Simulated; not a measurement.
Species: At3+. Configuration: [Xe] 4f14 5d10 6s1 6p2 6d1 (not the ground configuration). Calculated with a radial shooting solver on a logarithmic mesh with Libxc functionals: scalar-relativistic Kohn-Sham, BP86, spin-polarised, spherical densities, finite nucleus; open shells are filled with parallel spins first (spin-orbit coupling, left out, can overturn this in heavy ions); Fermi nuclear charge, rms radius 5.5391 fm.

Radial electron density D(r) = 4 pi r^2 rho(r):

```
   r/bohr * D(r) (the largest magnitude, 162, reaches the edge; | marks zero)
 0.002752 |                 *
 0.003759 |                        *
 0.005095 |                               *
  0.00696 |                                     *
 0.009433 |                                        *
  0.01289 |                                      *
  0.01747 |                                   *
  0.02386 |                                     *
  0.03234 |                                             *
  0.04418 |                                                      *
  0.05987 |                                                  *
   0.0818 |                                           *
   0.1109 |                                                *
   0.1514 |                                                *
   0.2053 |                                *
   0.2804 |                                *
     0.38 |                                 *
    0.515 |                 *
   0.7036 |          *
   0.9536 |       *
    1.303 |   *
    1.766 | *
    2.412 |*
    3.269 *
    4.466 *
    6.053 *
    8.269 *
```

D(r) has 4 maxima, at r = 0.00998, 0.0471, 0.131, 0.332 bohr, and minima at 0.0195, 0.0838, 0.237 bohr, inside which lie 1.86, 10.93, 30.11 electrons.

The calculation behind this needed 0.43 s of wall time on one thread (processor not recorded).
